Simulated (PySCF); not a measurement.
Species: [Ag(dadH)(H2O)2]2+, C2H8AgN2O2 (charge +2 and doublet state).
Bonds: Ag1–N2, Ag1–N5, Ag1–O10, Ag1–O13, N2–C3, C3–C4, C4–N5. Hydrogens: H6 on N2; H7 on C3; H8 on C4; H9 on N5; H11, H12 on O10; H14, H15 on O13.

Method used: PBE0-D3(BJ)/def2-SVP geometry optimisation, gas phase, def2 core potentials past Kr in PySCF.

List the bond lengths, angles and torsions at this level.

| bond | length (bohr) |
| --- | --- |
| Ag1–N2, Ag1–N5 | 4.077 |
| Ag1–O10, Ag1–O13 | 4.127 |
| N2–C3, C4–N5 | 2.405 |
| N2–H6, N5–H9 | 1.939 |
| C3–C4 | 2.817 |
| C3–H7, C4–H8 | 2.080 |
| O10–H11 and 3 like bonds | 1.834 |

Bonds in one row agree within 0.02 bohr and their mean is given. A selection of angles:
| angle | degrees |
| --- | --- |
| N2–Ag1–N5 | 75.3 |
| N2–Ag1–O10 | 174.4 |
| N2–Ag1–O13 | 93.5 |
| N5–Ag1–O10 | 99.2 |
| N5–Ag1–O13 | 168.8 |
| O10–Ag1–O13 | 92.0 |
| Ag1–N2–C3 | 115.8 |
| Ag1–N2–H6 | 125.7 |
| C3–N2–H6 | 118.5 |
| N2–C3–C4 | 116.6 |
| N2–C3–H7 | 122.8 |
| C4–C3–H7 | 120.6 |
| C3–C4–H8 | 120.5 |
| Ag1–N5–H9 | 126.8 |
| Ag1–O10–H11 | 126.1 |
| H11–O10–H12 | 107.4 |
| Ag1–O13–H14 | 122.3 |
| Ag1–O13–H15 | 123.1 |

Dihedral angles: N5–Ag1–N2–C3 0° (synperiplanar); N2–Ag1–N5–C4 0° (synperiplanar); Ag1–N2–C3–C4 0° (synperiplanar); N2–C3–C4–N5 0° (synperiplanar); C3–C4–N5–Ag1 0° (synperiplanar). The mirror-image conformer, all signs reversed, is as good.

Ag1 (silver bonded to 2 N and 2 O) has angles from 75.3° to 174.4°. O10 (oxygen bonded to Ag and 2 H) is almost planar (angles 126.1°, 125.5° and 107.4°, sum 359.0°, 0.07 Å off the plane of its three neighbours). C3 (carbon bonded to C, N and H) is planar (angles 122.8°, 120.6° and 116.6°, sum 360.0°, 0.00 Å off the plane of its three neighbours). The 7 heavy atoms lie in one plane (0.007 Å rms). N2 (nitrogen bonded to Ag, C and H) is planar (angles 125.7°, 118.5° and 115.8°, sum 360.0°, 0.00 Å off the plane of its three neighbours).

Point group: near C2v, missed by 0.21 Å at most; the miss may be what the optimiser left on a soft mode. No PBE0-D3(BJ)/def2-SVP frequencies stand behind this structure, so it isn't proved a minimum. ⟨S²⟩ = 0.754 (exact for a doublet: 0.75). No counter-ion or solvent screens the charge of this multiply charged ion.

For an open-shell metal species like this, the optimisation's SCF solution wasn't tested for stability and no frequencies at its level were run, so a lower state or another shape may exist.

Run time: the PBE0-D3(BJ)/def2-SVP geometry optimisation behind this (15 atoms in its input) took 2.3 min on one thread (processor not recorded).
